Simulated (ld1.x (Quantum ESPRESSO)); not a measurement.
## Plane-wave convergence, TM potential for Cf

californium (Cf), norm-conserving Troullier–Martins (Kleinman–Bylander form), made with ld1.x (Quantum ESPRESSO) 7.5 (PBE, fully relativistic). Core [Rn], reference 5f10 6d0.5 7s1.5 7p0. Waves: 7s (bound): rc 3.00 bohr; 7p (bound, empty): rc 4.20 bohr; 6d (bound): rc 4.20 bohr; 5f (bound): rc 1.05 bohr. Local part: all-electron potential smoothed inside 3.15 bohr (lloc = -1). Core correction: a·sin(br)/r model core inside 0.95 bohr.

Open shells are filled in proportion to 2j + 1 (rel_dist='average').

The pseudo-atom Hamiltonian at the reference potential is diagonalised in spherical Bessel functions j_l(qr) that vanish at 20 bohr, with q² up to the cutoff. All-electron valence levels (Ry): 7s -0.2943, 7p1/2 -0.0999, 7p3/2 -0.0615, 6d3/2 -0.0766, 6d5/2 -0.0489, 5f5/2 -0.3500, 5f7/2 -0.2316.

**Question.** How do the lowest levels (Ry) of each channel move with the cutoff, and are there ghosts?

**Answer.**

| cutoff (Ry) | s #1 | s #2 | p1/2 #1 | p3/2 #1 | d3/2 #1 | d3/2 #2 | d5/2 #1 | f5/2 #1 | f5/2 #2 | f7/2 #1 | Σ f·Δε (mRy) |
| --- | --- | --- | --- | --- | --- | --- | --- | --- | --- | --- | --- |
| 8 | -0.2933 | -0.0103 | -0.0998 | -0.0612 | -0.0730 | 0.0458 | -0.0472 | 0.0848 | 0.2014 | 0.0848 | 3674.3 |
| 21 | -0.2943 | -0.0117 | -0.0999 | -0.0612 | -0.0766 | 0.0453 | -0.0488 | 0.0848 | 0.2013 | 0.0848 | 3671.7 |
| 45 | -0.2943 | -0.0117 | -0.0999 | -0.0612 | -0.0766 | 0.0453 | -0.0488 | 0.0848 | 0.2011 | 0.0847 | 3671.5 |
| 90 | -0.2943 | -0.0117 | -0.0999 | -0.0612 | -0.0766 | 0.0453 | -0.0488 | 0.0125 | 0.0854 | 0.0660 | 3254.7 |
| 160 | -0.2943 | -0.0117 | -0.0999 | -0.0612 | -0.0766 | 0.0453 | -0.0488 | -0.3442 | 0.0849 | -0.2275 | 48.6 |
| 300 | -0.2943 | -0.0117 | -0.0999 | -0.0612 | -0.0766 | 0.0453 | -0.0488 | -0.3497 | 0.0849 | -0.2318 | 0.3 |
| 400 | -0.2943 | -0.0117 | -0.0999 | -0.0612 | -0.0766 | 0.0453 | -0.0488 | -0.3498 | 0.0849 | -0.2318 | 0.0 |

Result: no extra level below or beside the all-electron valence levels (s, p1/2, p3/2, d3/2, d5/2, f5/2, f7/2 tested); 10 mRy is reached at 200 Ry and 1 mRy at 230 Ry.

2 of 7 tests not solved or not reliable.

The run behind this took 4.7 s on one thread (processor not recorded).
